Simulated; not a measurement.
System: AsH (charge 0, triplet). SMILES: [AsH]
Geometry: optimised at B3LYP-D3(BJ)/def2-TZVP.

Quantity: vertical singlet-triplet gap (E(singlet) - E(triplet); the singlet is one closed-shell determinant, which may describe it poorly; each state is the SCF solution reached for its spin; for the singlet the Hartree-Fock reference is unstable and T1 is 0.012), in kJ/mol. Frozen core in correlated methods unless marked; unrestricted references for open shells; no spin-orbit coupling. The frozen core is the preceding noble-gas configuration, with the filled d and f shells of earlier blocks. No relativistic terms. CBS(X,Y): correlation extrapolated as X^-3; Hartree-Fock from the larger set.

```json
[
 {"level": "HF/def2-SVPD", "program": "unnamed code", "vertical singlet-triplet gap (kJ/mol)": "188.5"},
 {"level": "HF/aug-cc-pVTZ", "program": "unnamed code", "vertical singlet-triplet gap (kJ/mol)": "181.9"}
]
```

### Question
Predict the CCSD(T)/CBS(aug-cc-pVTZ,aug-cc-pVQZ) result.

### Answer
106.0 kJ/mol, so HF/aug-cc-pVTZ differs from it by 75.9 kJ/mol.
